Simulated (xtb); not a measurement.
xtb input (GFN1-xTB):

```bash
xtb mol.xyz --gfn 1 --sp --chrg 1 --uhf 1
```
mol.xyz:
```
2

Ga    -0.00000000    -0.00000000    -0.38781025
F      0.00000000     0.00000000     1.33579087
```

Output:

```
-----------------------------------------------------------
     |                   =====================                   |
     |                           x T B                           |
     |                   =====================                   |
     |                         S. Grimme                         |
     |          Mulliken Center for Theoretical Chemistry        |
     |                    University of Bonn                     |
      -----------------------------------------------------------

   xtb is free software: you can redistribute it and/or modify it under
   the terms of the GNU Lesser General Public License as published by
   the Free Software Foundation, either version 3 of the License, or
   (at your option) any later version.

   xtb is distributed in the hope that it will be useful,
   but WITHOUT ANY WARRANTY; without even the implied warranty of
   MERCHANTABILITY or FITNESS FOR A PARTICULAR PURPOSE.  See the
   GNU Lesser General Public License for more details.

   Cite this work as:
   * C. Bannwarth, E. Caldeweyher, S. Ehlert, A. Hansen, P. Pracht,
     J. Seibert, S. Spicher, S. Grimme, WIREs Comput. Mol. Sci., 2020, 11,
     e01493. DOI: 10.1002/wcms.1493

   for GFN2-xTB:
   * C. Bannwarth, S. Ehlert and S. Grimme., J. Chem. Theory Comput., 2019,
     15, 1652-1671. DOI: 10.1021/acs.jctc.8b01176
   for GFN1-xTB:
   * S. Grimme, C. Bannwarth, P. Shushkov, J. Chem. Theory Comput., 2017,
     13, 1989-2009. DOI: 10.1021/acs.jctc.7b00118
   for GFN0-xTB:
   * P. Pracht, E. Caldeweyher, S. Ehlert, S. Grimme, ChemRxiv, 2019, preprint.
     DOI: 10.26434/chemrxiv.8326202.v1
   for GFN-FF:
   * S. Spicher and S. Grimme, Angew. Chem. Int. Ed., 2020, 59, 15665-15673.
     DOI: 10.1002/anie.202004239

   for ALPB and GBSA implicit solvation:
   * S. Ehlert, M. Stahn, S. Spicher, S. Grimme, J. Chem. Theory Comput.,
     2021, 17, 4250-4261. DOI: 10.1021/acs.jctc.1c00471

   for ddCOSMO and CPCM-X implicit solvation:
   * M. Stahn, S. Ehlert, S. Grimme, J. Phys. Chem. A,
     2023, XX, XXXX-XXXX. DOI: 10.1021/acs.jpca.3c04382

   for DFT-D4:
   * E. Caldeweyher, C. Bannwarth and S. Grimme, J. Chem. Phys., 2017,
     147, 034112. DOI: 10.1063/1.4993215
   * E. Caldeweyher, S. Ehlert, A. Hansen, H. Neugebauer, S. Spicher,
     C. Bannwarth and S. Grimme, J. Chem. Phys., 2019, 150, 154122.
     DOI: 10.1063/1.5090222
   * E. Caldeweyher, J.-M. Mewes, S. Ehlert and S. Grimme, Phys. Chem. Chem. Phys.
     2020, 22, 8499-8512. DOI: 10.1039/D0CP00502A

   for sTDA-xTB:
   * S. Grimme and C. Bannwarth, J. Chem. Phys., 2016, 145, 054103.
     DOI: 10.1063/1.4959605

   in the mass-spec context:
   * V. Asgeirsson, C. Bauer and S. Grimme, Chem. Sci., 2017, 8, 4879.
     DOI: 10.1039/c7sc00601b
   * J. Koopman and S. Grimme, ACS Omega 2019, 4, 12, 15120-15133.
     DOI: 10.1021/acsomega.9b02011

   for metadynamics refer to:
   * S. Grimme, J. Chem. Theory Comput., 2019, 155, 2847-2862
     DOI: 10.1021/acs.jctc.9b00143

   for SPH calculations refer to:
   * S. Spicher and S. Grimme, J. Chem. Theory Comput., 2021, 17, 1701-1714
     DOI: 10.1021/acs.jctc.0c01306

   for ONIOM refer to:
   * C. Plett, A. Katbashev, S. Ehlert, S. Grimme, M. Bursch,
     Phys. Chem. Chem. Phys., 2023, 25, 17860-17868. DOI: 10.1039/D3CP02178E

   for DIPRO refer to:
   * J. Kohn, N. Gildemeister, S. Grimme, D. Fazzi, A. Hansen,
     J. Chem. Phys., 2023, just accepted.

   for PTB refer to:
   * S. Grimme, M. Mueller, A. Hansen, J. Chem. Phys., 2023, 158, 124111.
     DOI: 10.1063/5.0137838

   with help from (in alphabetical order)
   P. Atkinson, C. Bannwarth, F. Bohle, G. Brandenburg, E. Caldeweyher
   M. Checinski, S. Dohm, S. Ehlert, S. Ehrlich, I. Gerasimov, C. Hölzer
   A. Katbashev, J. Kohn, J. Koopman, C. Lavigne, S. Lehtola, F. März, M. Müller,
   F. Musil, H. Neugebauer, J. Pisarek, C. Plett, P. Pracht, F. Pultar,
   J. Seibert, P. Shushkov, S. Spicher, M. Stahn, M. Steiner, T. Strunk,
   J. Stückrath, T. Rose, and J. Unsleber

   ID    Z sym.   atoms
    1   31 Ga     1
    2    9 F      2

           -------------------------------------------------
          |                Calculation Setup                |
           -------------------------------------------------

           -------------------------------------------------
          |                 G F N 1 - x T B                 |
           -------------------------------------------------

        Reference                      10.1021/acs.jctc.7b00118
      * Hamiltonian:
        H0-scaling (s, p, d)           1.850000    2.250000    2.000000
        zeta-weighting                 0.000000
      * Dispersion:
        s8                             2.400000
        a1                             0.630000
        a2                             5.000000
        s9                             0.000000
      * Repulsion:
        kExp                           1.500000
        rExp                           1.000000
      * Coulomb:
        alpha                          2.000000
        third order                    atomic
        anisotropic                    false
      * Halogen bond correction:
        rad-scale                      1.300000
        damping                        0.440000

          ...................................................
          :                      SETUP                      :
          :.................................................:
          :  # basis functions                  14          :
          :  # atomic orbitals                  13          :
          :  # shells                            5          :
          :  # electrons                         9          :
          :  # halogen bonds                     0          :
          :  max. iterations                   250          :
          :  Hamiltonian                  GFN1-xTB          :
          :  restarted?                      false          :
          :  GBSA solvation                  false          :
          :  PC potential                    false          :
          :  electronic temp.          300.0000000     K    :
          :  accuracy                    1.0000000          :
          :  -> integral cutoff          0.2500000E+02      :
          :  -> integral neglect         0.1000000E-07      :
          :  -> SCF convergence          0.1000000E-05 Eh   :
          :  -> wf. convergence          0.2000000E-04 e    :
          :  Broyden damping             0.4000000          :
          :  net charge                          1          :
          :  unpaired electrons                  1          :
          ...................................................

 iter      E             dE          RMSdq      gap      omega  full diag
   1     -5.9164490 -0.591645E+01  0.414E+00    7.78       0.0  T
   2     -5.8990093  0.174397E-01  0.295E+00    6.88       1.0  T
   3     -5.9247586 -0.257493E-01  0.232E+00    7.69       1.0  T
   4     -5.9360399 -0.112813E-01  0.333E-02    7.43       2.1  T
   5     -5.9360379  0.202624E-05  0.363E-02    7.43       1.9  T
   6     -5.9360401 -0.215526E-05  0.231E-03    7.43      30.6  T
   7     -5.9360401 -0.189896E-07  0.111E-04    7.43     639.6  T
   8     -5.9360401 -0.404636E-10  0.289E-05    7.43    2450.4  T

   *** convergence criteria satisfied after 8 iterations ***

         #    Occupation            Energy/Eh            Energy/eV
      -------------------------------------------------------------
         1        2.0000           -1.1139686             -30.3126
         2        2.0000           -0.8566242             -23.3099
         3        2.0000           -0.8164788             -22.2175
         4        2.0000           -0.8164788             -22.2175
         5        1.0000           -0.7506513             -20.4263 (HOMO)
         6                         -0.4775187             -12.9939 (LUMO)
         7                         -0.4775187             -12.9939
         8                         -0.4270676             -11.6211
         9                         -0.4270676             -11.6211
        10                         -0.4140306             -11.2663
       ...                                ...                  ...
        13                         -0.1661267              -4.5205
      -------------------------------------------------------------
                  HL-Gap            0.2731325 Eh            7.4323 eV
             Fermi-level           -0.6986687 Eh          -19.0117 eV

 SCC (total)                   0 d,  0 h,  0 min,  0.003 sec
 SCC setup                      ...        0 min,  0.000 sec (  4.644%)
 Dispersion                     ...        0 min,  0.000 sec (  1.637%)
 classical contributions        ...        0 min,  0.000 sec (  0.728%)
 integral evaluation            ...        0 min,  0.001 sec ( 24.334%)
 iterations                     ...        0 min,  0.001 sec ( 43.146%)
 molecular gradient             ...        0 min,  0.001 sec ( 17.379%)
 printout                       ...        0 min,  0.000 sec (  7.597%)

         :::::::::::::::::::::::::::::::::::::::::::::::::::::
         ::                     SUMMARY                     ::
         :::::::::::::::::::::::::::::::::::::::::::::::::::::
         :: total energy              -5.931056689189 Eh    ::
         :: gradient norm              0.000053464442 Eh/a0 ::
         :: HOMO-LUMO gap              7.432314196378 eV    ::
         ::.................................................::
         :: SCC energy                -5.936040086600 Eh    ::
         :: -> electrostatic           0.138987952978 Eh    ::
         :: repulsion energy           0.005140594782 Eh    ::
         :: dispersion energy         -0.000157197371 Eh    ::
         :: halogen bond corr.         0.000000000000 Eh    ::
         :: add. restraining           0.000000000000 Eh    ::
         :: total charge               1.000000000000 e     ::
         :::::::::::::::::::::::::::::::::::::::::::::::::::::

           -------------------------------------------------
          |                Property Printout                |
           -------------------------------------------------

    * Orbital Energies and Occupations

         #    Occupation            Energy/Eh            Energy/eV
      -------------------------------------------------------------
         1        2.0000           -1.1139686             -30.3126
         2        2.0000           -0.8566242             -23.3099
         3        2.0000           -0.8164788             -22.2175
         4        2.0000           -0.8164788             -22.2175
         5        1.0000           -0.7506513             -20.4263 (HOMO)
         6                         -0.4775187             -12.9939 (LUMO)
         7                         -0.4775187             -12.9939
         8                         -0.4270676             -11.6211
         9                         -0.4270676             -11.6211
        10                         -0.4140306             -11.2663
        11                         -0.3973689             -10.8130
        12                         -0.3973689             -10.8130
        13                         -0.1661267              -4.5205
      -------------------------------------------------------------
                  HL-Gap            0.2731325 Eh            7.4323 eV
             Fermi-level           -0.6986687 Eh          -19.0117 eV

  Mulliken/CM5 charges         n(s)   n(p)   n(d)
     1Ga    1.06695  1.08217   1.452  0.365  0.115
     2F    -0.06695 -0.08217   1.812  5.255  0.000

Wiberg/Mayer (AO) data.
largest (>0.10) Wiberg bond orders for each atom

 ---------------------------------------------------------------------------
     #   Z sym  total        # sym  WBO       # sym  WBO       # sym  WBO
Note: The following floating-point exceptions are signalling: IEEE_DENORMAL
normal termination of xtb
 ---------------------------------------------------------------------------
     1  31 Ga   1.313 --     2 F    1.313
     2   9 F    1.313 --     1 Ga   1.313
 ---------------------------------------------------------------------------

Topologies differ in total number of bonds
Writing topology from bond orders to xtbtopo.mol

 dipole moment from electron density (au)
     X       Y       Z
  -0.0000   0.0000  -1.4398  total (Debye):    3.660

           -------------------------------------------------
          | TOTAL ENERGY               -5.931056689189 Eh   |
          | GRADIENT NORM               0.000053464442 Eh/α |
          | HOMO-LUMO GAP               7.432314196378 eV   |
           -------------------------------------------------

------------------------------------------------------------------------
------------------------------------------------------------------------
 total:
 SCF:
```
